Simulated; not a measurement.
Reaction (redistribution): `CO[CH2][AlH2]` + `[CH3][Ga]([F])[SiH3]` → `CO[CH2][AlH][CH3]` + `[F][GaH][SiH3]`

Calculated with an electronic-structure code (gas phase, PBE0-D4/def2-TZVP geometries, no zero-point term in ΔE). CCSD(T)/CBS is the MP2 limit (def2-TZVPP, def2-QZVPP) plus CCSD(T) − MP2 in def2-TZVPP, frozen cores. For Ga outer-core shells are correlated without core-valence functions, which leaves a few kJ/mol of doubt a bond. Scalar relativity is left out up to krypton. One conformer a species, not always the lowest.

`CO[CH2][AlH2]`:

Cartesian coordinates in Å:
```
C -0.696 0.717 1.592
O 0.311 0.190 0.773
C -0.152 -0.140 -0.518
Al 1.297 -0.878 -1.631
H -1.517 -0.001 1.730
H -0.252 0.942 2.564
H -1.115 1.640 1.167
H -0.986 -0.865 -0.462
H -0.591 0.746 -1.015
H 2.772 -1.055 -1.079
H 0.929 -1.296 -3.121
```

`[CH3][Ga]([F])[SiH3]`:

```xyz
10

C    -0.287    1.983   -0.159
Ga   -0.622    0.054   -0.173
F    -2.290   -0.352   -0.613
Si    0.736   -1.885    0.275
H    -1.032    2.497   -0.767
H     0.713    2.219   -0.528
H    -0.360    2.358    0.866
H    -0.083   -3.117    0.403
H     1.713   -2.069   -0.834
H     1.512   -1.688    1.531
```

`CO[CH2][AlH][CH3]`:

```xyz
14

C     1.900    0.345   -0.066
O     0.968    1.329    0.257
C     0.032    0.873    1.224
Al   -1.313   -0.410    0.521
C    -1.421   -0.826   -1.383
H     2.562    0.746   -0.834
H     1.415   -0.564   -0.463
H     2.502    0.052    0.807
H    -0.509    1.765    1.569
H     0.557    0.500    2.120
H    -2.353   -1.036    1.557
H    -2.452   -0.776   -1.746
H    -0.810   -0.151   -1.987
H    -1.076   -1.848   -1.575
```

`[F][GaH][SiH3]`:

Cartesian coordinates in Å:
```
F -1.446 -0.557 -2.022
Ga -0.239 -1.031 -0.823
Si 0.285 0.739 0.721
H 0.237 -2.510 -1.013
H -0.935 1.098 1.493
H 1.349 0.325 1.673
H 0.748 1.936 -0.030
```

```tsv
species	HF/def2-TZVPP energy (Eh)
`CO[CH2][AlH2]`	-396.61629
`[CH3][Ga]([F])[SiH3]`	-2353.10137
`CO[CH2][AlH][CH3]`	-435.67526
`[F][GaH][SiH3]`	-2314.03991
```

(1) Work out ΔE.

Largest T1 diagnostic among the species: 0.014.

Answers

(1) ΔE = (-435.67526) + (-2314.03991) − (-396.61629) − (-2353.10137) = 0.00249 Eh = +6.5 kJ/mol. CCSD(T)/CBS gives +4.6 kJ/mol.

Leaving LDA and LC-ωPBE aside and taking each functional with its dispersion term where it has one, the values, not all of them listed here, spread over 6.9 kJ/mol, from r2SCAN-D4 to B2PLYP. LDA lies −4.4 kJ/mol from PBE without D4.

Wall times of runs on species here (7 to 14 atoms): LC-wPBE/def2-TZVPP single point (3 runs), 1.8 to 3.8 s each; PBE0-D4/def2-TZVPP single point (4 runs), 1.5 to 4.2 s each; r2SCAN-D4/def2-TZVPP single point (4 runs), 2.8 to 7.5 s each; MP2/def2-QZVPP single point (4 runs), 8.5 to 31 s each; PBE0-D4/def2-TZVP vibrational analysis (4 runs), 50 s to 3.9 min each; CCSD(T)/def2-TZVPP single point (4 runs), 29 s to 7.8 min each. They ran on 2 to 4 threads of Arm Neoverse V1 (where recorded). Some hosts were shared with other jobs. The program was a development build.
